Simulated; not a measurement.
Effect of the nuclear size on the seaborgium ion Sg2+, [Rn] 5f14 6d3 7s1. Calculated with a radial shooting solver on a logarithmic mesh with Libxc functionals: Dirac Kohn-Sham, BLYP, spin-unpolarised, spherical densities, finite nucleus; open shells are shared between the two j in proportion to 2j + 1; Fermi nuclear charge, rms radius 5.97 fm. The rms radius is varied about that value; shifts are against it.

[
 {"rms radius (fm)": "4.7852", "total energy shift (eV)": "-539", "density at nucleus (e/bohr^3)": "2.451e+07", "1s1/2 shift (meV)": "-198000", "2s1/2 shift (meV)": "-39200", "6s1/2 shift (meV)": "-163", "6p1/2 shift (meV)": "-13.9", "7s1/2 shift (meV)": "-21.1", "6d5/2 shift (meV)": "5.01", "7p1/2 (empty) shift (meV)": "-0.467"},
 {"rms radius (fm)": "5.6683", "total energy shift (eV)": "-138", "density at nucleus (e/bohr^3)": "2.139e+07", "1s1/2 shift (meV)": "-50800", "2s1/2 shift (meV)": "-10100", "6s1/2 shift (meV)": "-41.8", "6p1/2 shift (meV)": "-3.60", "7s1/2 shift (meV)": "-5.41", "6d5/2 shift (meV)": "1.29", "7p1/2 (empty) shift (meV)": "-0.122"},
 {"rms radius (fm)": "5.9666", "total energy shift (eV)": "0", "density at nucleus (e/bohr^3)": "2.053e+07", "1s1/2 shift (meV)": "0.000", "2s1/2 shift (meV)": "0.000", "6s1/2 shift (meV)": "0.000", "6p1/2 shift (meV)": "0.000", "7s1/2 shift (meV)": "0.000", "6d5/2 shift (meV)": "0.000", "7p1/2 (empty) shift (meV)": "0.000"},
 {"rms radius (fm)": "6.3604", "total energy shift (eV)": "185", "density at nucleus (e/bohr^3)": "1.95e+07", "1s1/2 shift (meV)": "67800", "2s1/2 shift (meV)": "13400", "6s1/2 shift (meV)": "55.7", "6p1/2 shift (meV)": "4.82", "7s1/2 shift (meV)": "7.22", "6d5/2 shift (meV)": "-1.72", "7p1/2 (empty) shift (meV)": "0.166"},
 {"rms radius (fm)": "7.0824", "total energy shift (eV)": "530", "density at nucleus (e/bohr^3)": "1.788e+07", "1s1/2 shift (meV)": "194000", "2s1/2 shift (meV)": "38400", "6s1/2 shift (meV)": "160", "6p1/2 shift (meV)": "13.9", "7s1/2 shift (meV)": "20.7", "6d5/2 shift (meV)": "-4.93", "7p1/2 (empty) shift (meV)": "0.484"}
]

Slopes of the eigenvalues against <r^2> in GHz/fm^2, as finite differences over the two radii next to the reference (eigenvalue slopes, not the field-shift constants of lines): 1s1/2 3450000, 2s1/2 682000, 6s1/2 2830, 6p1/2 245, 7s1/2 367, 6d5/2 -87.3, 7p1/2 (empty) 8.38.

Timing: 5 timed runs behind this took 0.3 s of wall time each, on one thread (processor not recorded).
